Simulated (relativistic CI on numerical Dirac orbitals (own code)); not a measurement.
**Line list: Electric-dipole lines, Lr⁶⁰⁺**

Method of calculation: Dirac-Coulomb-Breit CI, KLI orbitals optimised for each configuration, QED by a radiative potential, unscaled Slater integrals (own radial code, finite nucleus).

Configuration list (outside the closed core [Ar] 3d10): 4s2.4p6.4d7, 4s2.4p6.4d6.4f, 4s2.4p5.4d8, 4s2.4p5.4d7.4f, 4s.4p6.4d8, 4s.4p6.4d7.4f, 4s2.4p6.4d6.5s, 4s2.4p6.4d5.4f.5s, 4s2.4p6.4d6.5p, 4s2.4p5.4d7.5s, 4s2.4p6.4d6.5f, 4s2.4p6.4d5.5s.5p, 4p6.4d8.4f, 4s2.4p6.4d6.6s, 4s.4p6.4d7.5s, 4p6.4d9, 4p5.4d10, 4p5.4d9.4f, 4s2.4p6.4d5.5s2, 4s2.4p6.4d4.4f.5s2, 4s2.4p5.4d5.4f.5s2, 4s.4p6.4d5.4f.5s2, 4p6.4d8.5s, 4p5.4d9.5s, 4p5.4d8.4f.5s, 4p6.4d7.5s2, 4p6.4d6.4f.5s2, 4p5.4d8.5s2, 4p5.4d7.4f.5s2. Double excitations out of closed p, d and f shells are left out; levels of such configurations are missing from the list, as are those of other unlisted configurations, and high levels can miss mixing partners.

| λ vac (Å) | Lower | Upper | A (s⁻¹) | E lower (10³ cm⁻¹) | E upper (10³ cm⁻¹) |
| --- | --- | --- | --- | --- | --- |
| 24.789 | 4s2.4p6.4d7 4F_9/2 [1] | 4s2.4p6.4d6.4f 2F°_7/2 [176] | 1.54e+12 | 0.0 | 4034.0 |
| 25.109 | 4s2.4p6.4d7 4F_7/2 [4] | 4s2.4p6.4d6.4f 4D°_5/2 [313] | 2.28e+12 | 793.2 | 4775.8 |
| 25.145 | 4s2.4p6.4d7 2D_5/2 [3] | 4s2.4p6.4d6.4f 2D°_3/2 [184] | 4.27e+12 | 116.5 | 4093.4 |
| 25.153 | 4s2.4p6.4d7 4F_9/2 [1] | 4s2.4p6.4d6.4f 2F°_7/2 [159] | 3.78e+12 | 0.0 | 3975.7 |
| 25.202 | 4s2.4p6.4d7 4F_9/2 [1] | 4s2.4p6.4d6.4f 2F°_7/2 [158] | 4.09e+12 | 0.0 | 3967.9 |
| 25.206 | 4s2.4p6.4d7 4F_9/2 [1] | 4s2.4p6.4d6.4f 2G°_9/2 [157] | 2.46e+12 | 0.0 | 3967.3 |
| 25.233 | 4s2.4p6.4d7 2D_5/2 [3] | 4s2.4p6.4d6.4f 2P°_3/2 [183] | 5.09e+12 | 116.5 | 4079.6 |
| 25.247 | 4s2.4p6.4d7 4P_5/2 [7] | 4s2.4p6.4d6.4f 4P°_3/2 [325] | 4.50e+12 | 858.7 | 4819.6 |
| 25.284 | 4s2.4p6.4d7 4F_7/2 [4] | 4s2.4p6.4d6.4f 4F°_7/2 [300] | 2.90e+12 | 793.2 | 4748.2 |
| 25.322 | 4s2.4p6.4d7 2D_5/2 [3] | 4s2.4p6.4d6.4f 2D°_5/2 [180] | 7.21e+12 | 116.5 | 4065.7 |
| 25.361 | 4s2.4p6.4d7 2P_3/2 [2] | 4s2.4p6.4d6.4f 2P°_1/2 [168] | 9.42e+12 | 68.9 | 4012.0 |
| 25.428 | 4s2.4p6.4d7 4F_9/2 [1] | 4s2.4p6.4d6.4f 4F°_9/2 [149] | 6.99e+12 | 0.0 | 3932.7 |
| 25.456 | 4s2.4p6.4d7 2P_3/2 [2] | 4s2.4p6.4d6.4f 2P°_3/2 [166] | 7.38e+12 | 68.9 | 3997.2 |
| 25.469 | 4s2.4p6.4d7 4F_9/2 [5] | 4s2.4p6.4d6.4f 2G°_9/2 [302] | 3.94e+12 | 826.7 | 4753.0 |
| 25.478 | 4s2.4p6.4d7 4F_9/2 [5] | 4s2.4p6.4d6.4f 2H°_11/2 [301] | 1.67e+12 | 826.7 | 4751.6 |
| 25.495 | 4s2.4p6.4d7 2F_7/2 [10] | 4s2.4p6.4d6.4f 2G°_7/2 [328] | 2.91e+12 | 913.0 | 4835.3 |
| 25.500 | 4s2.4p6.4d7 4F_9/2 [5] | 4s2.4p6.4d6.4f 4F°_7/2 [300] | 4.65e+12 | 826.7 | 4748.2 |
| 25.526 | 4s2.4p6.4d7 2D_5/2 [3] | 4s2.4p6.4d6.4f 2F°_7/2 [176] | 5.54e+12 | 116.5 | 4034.0 |
| 25.555 | 4s2.4p6.4d7 4F_7/2 [4] | 4s2.4p6.4d6.4f 4D°_7/2 [293] | 1.75e+12 | 793.2 | 4706.3 |
| 25.558 | 4s2.4p6.4d7 4F_7/2 [4] | 4s2.4p6.4d6.4f 4D°_5/2 [292] | 2.42e+12 | 793.2 | 4705.8 |
| 25.564 | 4s2.4p6.4d7 2P_3/2 [2] | 4s2.4p6.4d6.4f 2D°_5/2 [160] | 2.58e+12 | 68.9 | 3980.6 |
| 25.602 | 4s2.4p6.4d7 2F_5/2 [11] | 4s2.4p6.4d6.4f 2G°_7/2 [328] | 5.09e+12 | 929.3 | 4835.3 |
| 25.612 | 4s2.4p6.4d7 2D_3/2 [12] | 4s2.4p6.4d6.4f 2F°_5/2 [343] | 8.50e+12 | 1036.8 | 4941.3 |
| 25.656 | 4s2.4p6.4d7 4F_9/2 [1] | 4s2.4p6.4d6.4f 4G°_11/2 [141] | 7.71e+12 | 0.0 | 3897.7 |
| 25.666 | 4s2.4p6.4d7 2P_3/2 [2] | 4s2.4p6.4d6.4f 2D°_5/2 [156] | 2.93e+12 | 68.9 | 3965.1 |
| 25.693 | 4s2.4p6.4d7 2F_7/2 [10] | 4s2.4p6.4d6.4f 2H°_9/2 [320] | 3.53e+12 | 913.0 | 4805.0 |
| 25.704 | 4s2.4p6.4d7 4F_7/2 [4] | 4s2.4p6.4d6.4f 4G°_9/2 [285] | 5.05e+12 | 793.2 | 4683.6 |
| 25.705 | 4s2.4p6.4d7 2P_1/2 [8] | 4s2.4p6.4d6.4f 2D°_3/2 [303] | 4.77e+12 | 865.2 | 4755.6 |
| 25.738 | 4s2.4p6.4d7 2F_5/2 [11] | 4s2.4p6.4d6.4f 2F°_5/2 [322] | 4.85e+12 | 929.3 | 4814.5 |
| 25.740 | 4s2.4p6.4d7 2F_7/2 [10] | 4s2.4p6.4d6.4f 2G°_9/2 [317] | 3.20e+12 | 913.0 | 4797.9 |
| 25.744 | 4s2.4p6.4d7 2H_11/2 [9] | 4s2.4p6.4d6.4f 2I°_13/2 [304] | 8.42e+12 | 871.3 | 4755.6 |
| 25.762 | 4s2.4p6.4d7 2H_11/2 [9] | 4s2.4p6.4d6.4f 2G°_9/2 [302] | 3.58e+12 | 871.3 | 4753.0 |
| 25.771 | 4s2.4p6.4d7 2H_11/2 [9] | 4s2.4p6.4d6.4f 2H°_11/2 [301] | 6.50e+12 | 871.3 | 4751.6 |
| 25.782 | 4s2.4p6.4d7 4P_3/2 [6] | 4s2.4p6.4d6.4f 2F°_5/2 [296] | 5.79e+12 | 847.8 | 4726.5 |
| 25.900 | 4s2.4p6.4d7 4F_9/2 [5] | 4s2.4p6.4d6.4f 2H°_11/2 [286] | 3.22e+12 | 826.7 | 4687.8 |
| 25.914 | 4s2.4p6.4d7 2F_7/2 [10] | 4s2.4p6.4d6.4f 2F°_7/2 [311] | 3.82e+12 | 913.0 | 4771.9 |
| 25.965 | 4s2.4p6.4d7 4F_9/2 [5] | 4s2.4p6.4d6.4f 4G°_11/2 [284] | 2.87e+12 | 826.7 | 4678.0 |
| 25.990 | 4s2.4p6.4d7 2H_9/2 [15] | 4s2.4p6.4d6.4f 2I°_11/2 [375] | 7.16e+12 | 1672.3 | 5520.0 |
| 25.991 | 4s2.4p6.4d7 4P_5/2 [7] | 4s2.4p6.4d6.4f 4D°_7/2 [293] | 2.66e+12 | 858.7 | 4706.3 |
| 25.992 | 4s2.4p6.4d7 2G_7/2 [17] | 4s2.4p6.4d6.4f 2H°_9/2 [379] | 5.12e+12 | 1684.9 | 5532.2 |
| 26.433 | 4s2.4p6.4d7 2D_5/2 [18] | 4s2.4p6.4d6.4f 2D°_5/2 [388] | 5.45e+12 | 1819.3 | 5602.4 |
| 26.526 | 4s2.4p6.4d7 2D_5/2 [18] | 4s2.4p6.4d6.4f 2F°_7/2 [387] | 4.97e+12 | 1819.3 | 5589.1 |
| 29.552 | 4s2.4p6.4d7 2H_9/2 [15] | 4s2.4p5.4d8 2G°_7/2 [348] | 2.91e+12 | 1672.3 | 5056.2 |
| 32.036 | 4s2.4p6.4d7 2H_11/2 [9] | 4s2.4p6.4d6.4f 2I°_13/2 [162] | 9.06e+11 | 871.3 | 3992.8 |
| 32.257 | 4s2.4p6.4d7 4F_9/2 [1] | 4s2.4p6.4d6.4f 4G°_11/2 [41] | 5.11e+11 | 0.0 | 3100.1 |

Terms are leading LS components. Brackets give the number of a level in order of energy, since labels repeat. The list gives strong lines, with weight on those to low levels, without lines whose two gauges differ by over a factor of 2.5, among the lowest 400 of 10512 levels, so that lines to higher ones, which can be the strongest, are missing. Levels whose partners in the same complex of configurations lie outside the list can be far off, and so can their lines. Rates are taken at the computed energies, electric ones in the length gauge.

At this charge energies of transitions that change n are usually good to better than 1 %, and those within a shell (Δn = 0) to a few per cent.

LS names give the leading component of a level, which can be under half, so a name can repeat, a term be missing and a line seem to break the LS rules.

The run behind this took 8.7 s (wall time) on one thread of Intel Xeon 6975P-C (Granite Rapids). The host was shared, so the time is rough.
